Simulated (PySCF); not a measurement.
Results of a calculation; reference values are marked as such.
## Si2GeH10N3

The system: Si2GeH10N3, a small molecule (built as: Ge site whose three back bonds go to NHSiH3, NHSiH3, NH2); neutral, doublet. The structure, one conformer, was relaxed in the gas phase by PBE0-D3(BJ)/def2-SVP. No frequency run checks that it is a minimum.

SMILES: [NH2][Ge]([NH][SiH3])[NH][SiH3]

Coordinates in Å:
```
Ge1    -0.225    0.618    0.513
N2      0.055   -1.210    0.446
Si3    -0.844   -2.451    1.262
N4      0.657    1.299   -0.964
Si5     0.051    1.461   -2.583
N6      0.754    1.244    1.955
H7      0.605   -1.474   -0.370
H8     -1.493   -1.806    2.445
H9      0.060   -3.545    1.735
H10    -1.915   -3.092    0.431
H11     1.454    1.870   -0.687
H12     1.127    1.175   -3.583
H13    -1.048    0.460   -2.740
H14    -0.501    2.817   -2.906
H15     0.383    2.088    2.388
H16     0.869    0.536    2.678
```

EPR values by unrestricted B3LYP, IGLO-III on N Si, def2-TZVP-core on Ge, pcH-1 on H (-core: s and p functions uncontracted, three tight s functions added).

Problem. Predict g and the largest hyperfine couplings. Where does the spin sit?

Solution. g = 1.9997, 2.0019, 2.0026. The spin sits on Ge1 (62 %, bonded to 3 N) by Mulliken populations.
```tsv
atom	isotope	isotropic (MHz)	dipolar, principal values (MHz)
Ge1	73Ge	-320.2	-43.3, 21.2, 22.1
N2	14N	29.6	-6.4, -6.1, 12.6
N4	14N	29.0	-6.0, -5.7, 11.7
N6	14N	10.3	-9.5, -9.4, 18.8
H16	1H	-11.2	-12.0, -2.2, 14.2
H15	1H	-10.0	-12.0, -3.9, 15.9
```

Problem. How do the isotropic couplings move with BHandHLYP?

Solution. Ge1 -320.2 to -341.2 MHz, N2 29.6 to 30.7 MHz, N4 29.0 to 29.9 MHz, N6 10.3 to 12.4 MHz.

Hyperfine couplings lack scalar relativity, which matters from Cu on.

Of two timed runs behind this (inputs of 16 atoms), the shorter needed 6.7 min of wall time and the longer 7.2 min, on one thread of Intel Xeon Platinum 8175M. The hosts were shared with other jobs.
